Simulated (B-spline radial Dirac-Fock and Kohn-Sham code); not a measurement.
# X-ray scattering factor of Cf³⁶⁺

System: californium as Cf³⁶⁺, [Kr] 4d10 4f14 5s2.

Input of the calculation (task.json; shells as n, l, electrons):

```json
{"items": [{
  "Z": 98,
  "q": 36,
  "cfg": [[1, 0, 2], [2, 0, 2], [2, 1, 6], [3, 0, 2], [3, 1, 6], [3, 2, 10], [4, 0, 2], [4, 1, 6], [4, 2, 10], [4, 3, 14], [5, 0, 2]],
  "A": 251,
  "rrms": 5.8435,
  "do": ["scatter"],
  "s": [0.0, 0.06, 0.07, 0.09, 0.11, 0.14, 0.17, 0.22, 0.27, 0.34, 0.42, 0.52, 0.65, 0.81, 1.01, 1.26, 1.58, 1.97, 2.45, 3.06, 3.81, 4.75, 5.93],
  "pz": [0, 0.1, 0.14, 0.2, 0.28, 0.4, 0.57, 0.8, 1.1, 1.6, 2.3, 3.2, 4.6, 6.5, 9.2, 13.0, 18.0, 26.0, 37.0, 52.0, 74.0],
  "hv_scatter": [1000, 2000, 8047.8, 10000, 17479.3, 20000, 50000, 1000000]
}]}
```

Run with: `python xray_run.py task.json out`

The computed values come from a radial B-spline solver: configuration-average Dirac-Fock orbitals. f₀ is the Fourier transform of the spherical electron density, S the Waller-Hartree incoherent function, and s = sin θ/λ. The electron scattering factor follows from the Mott-Bethe formula f_e = 0.023934 Å⁻¹·(Z − f₀)/s².

```
s (Å⁻¹)      f₀       S  f_e (Å)
      0  62.000   0.000        –
   0.06  61.881   0.102  240.134
   0.07  61.838   0.139  176.635
   0.09  61.732   0.229  107.166
   0.11  61.600   0.341   72.000
   0.14  61.354   0.548   44.749
   0.17  61.052   0.800   30.599
   0.22  60.425   1.314   18.581
   0.27  59.653   1.931   12.590
   0.34  58.345   2.940    8.210
   0.42  56.563   4.248    5.622
   0.52  53.981   6.026    3.896
   0.65  50.203   8.436    2.708
   0.81  45.225  11.403    1.925
   1.01  39.037  15.002    1.383
   1.26  32.090  19.234    0.994
   1.58  25.145  24.042    0.698
   1.97  19.572  29.025    0.484
   2.45  15.722  34.336    0.328
   3.06  12.975  39.932    0.217
   3.81  10.389  44.847    0.144
   4.75   7.719  48.873    0.096
   5.93   5.732  52.274    0.063
```

f₀ starts at the number of electrons, 62, and has fallen to half at s ≈ 1.31 Å⁻¹. The sum of ⟨r²⟩ over the electrons is 4.508 bohr². For an ion f_e diverges as s goes to zero, because of the net charge.
